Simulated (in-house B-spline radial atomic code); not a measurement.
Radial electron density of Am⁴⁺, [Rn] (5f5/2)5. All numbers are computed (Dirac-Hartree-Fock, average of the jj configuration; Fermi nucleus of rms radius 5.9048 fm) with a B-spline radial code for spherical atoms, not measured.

Columns: r (bohr), 4πr²n(r) (electrons per bohr), bar.

```
0.000262    4.242 #
0.000326    5.866 #
0.000405    8.024 ##
0.000504    10.92 ###
0.000626    14.71 ###
0.000779    19.71 #####
0.000969    26.17 ######
  0.0012     34.2 ########
  0.0015    44.68 ###########
 0.00186       57 ##############
 0.00232    71.91 #################
 0.00288    88.38 #####################
 0.00358      106 #########################
 0.00446    123.3 #############################
 0.00554    137.8 #################################
 0.00689    147.4 ###################################
 0.00857      150 ####################################
  0.0107    145.5 ###################################
  0.0133      137 #################################
  0.0165    131.1 ###############################
  0.0205    134.8 ################################
  0.0255    151.2 ####################################
  0.0317    173.3 #########################################
  0.0394    185.4 ############################################
  0.0491    176.3 ##########################################
   0.061    156.2 #####################################
  0.0759    151.5 ####################################
  0.0944    170.6 ########################################
   0.117    180.9 ###########################################
   0.146    152.6 ####################################
   0.182    117.1 ############################
   0.226    119.9 ############################
   0.281      133 ################################
   0.349    107.6 ##########################
   0.434    64.66 ###############
    0.54     45.7 ###########
   0.672    41.67 ##########
   0.835    31.97 ########
    1.04    20.73 #####
    1.29    14.11 ###
    1.61    9.044 ##
       2    4.423 #
    2.48    1.448 
    3.09   0.2763 
    3.84   0.0289 
    4.78 0.001381 
    5.94 2.656e-05
```

On this grid the curve has 4 maxima, near 0.00857, 0.0394, 0.117, 0.281 bohr.

The 6p3/2 radial function P(r) = rR(r), positive near the nucleus, with its small component Q(r) (sign convention: Q ≈ (P' + κP/r)/2c):

```tsv
r (bohr)	P	Q
0.000969	0.001325	-0.0002379
0.0015	0.002931	-0.0005274
0.00232	0.006381	-0.001152
0.00358	0.01353	-0.002456
0.00554	0.02786	-0.005103
0.00857	0.05422	-0.0101
0.0133	0.09687	-0.01864
0.0205	0.1475	-0.03031
0.0317	0.1692	-0.04074
0.0491	0.08575	-0.03814
0.0759	-0.1233	-0.01232
0.117	-0.2271	0.01987
0.182	0.0835	0.01699
0.281	0.3195	-0.01253
0.434	-0.2052	-0.009775
0.672	-0.4279	0.0101
1.04	0.4471	0.00461
1.61	0.9155	-0.004746
2.48	0.4681	-0.003311
3.84	0.07215	-0.0005438
5.94	0.002122	-1.635e-05
```

Cost: the run behind this took 1.4 s of wall time on one thread (processor not recorded).
